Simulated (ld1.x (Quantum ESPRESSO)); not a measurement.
# polonium: excitation energies, all-electron against ultrasoft

* Element: polonium (Po)
* Generator: ld1.x (Quantum ESPRESSO) 7.5
* Type: ultrasoft
* Functional: PBE
* Relativity: scalar-relativistic
* Frozen core: [Xe] 4f14 5d10
* Valence charge: 6
* Reference configuration: 6s2 6p2 (charge +2)
* Partial waves: 6s (bound): rcut 1.60, rcutus 1.75 bohr; 6s channel at -2.15 Ry: rcut 1.60, rcutus 1.75 bohr; 6p (bound): rcut 1.70, rcutus 2.15 bohr; 6p channel at 1.45 Ry: rcut 1.70, rcutus 2.15 bohr
* Local potential: all-electron potential smoothed inside 1.35 bohr (lloc = -1)
* Core correction: a·sin(br)/r model core inside 1.20 bohr
* Augmentation charge: built from norm-conserving waves at rcut, not smoothed further

Energies are relative to the spin-unpolarised reference configuration 6s2 6p2; without spin polarisation the order of configurations can differ from experiment. The frozen-core shift is the all-electron ΔE with the core orbitals held at their reference shape minus the fully relaxed ΔE.

```csv
valence configuration,charge,ΔE all-electron (eV),error AE − PS (meV),frozen-core shift (meV)
6s2 6p4,0,-26.204,-37,+43
6s2 6p3,+1,-16.995,-11,+14
6s2 6p1,+3,25.508,-52,+55
6s2 6p4.3,-0.3,-27.589,-43,+49
6s2 6p3.5,+0.5,-22.519,-25,+29
6s1 6p5,0,-14.748,-9.8,+4.6
```

Problem. What are ΔE and the potential's error for 6s2 6p0?

Solution. ΔE = 60.106 eV all-electron; the error (AE − PS) is -233 meV.

Levels in the configuration 6s2 6p4:

```json
{"level": "6s", "all-electron (eV)": "-16.912", "pseudo (eV)": "-16.834"}
{"level": "6p", "all-electron (eV)": "-5.622", "pseudo (eV)": "-5.597"}
```

Note: ghost states, extra bound levels that the all-electron valence spectrum of the same l lacks: s at -341.6 eV, p at -61.7 eV, d at -60.1 eV. A true bound ghost makes a file unfit for plane-wave use.

Cost: the run behind this took 2.9 s (wall time) on one thread (processor not recorded).
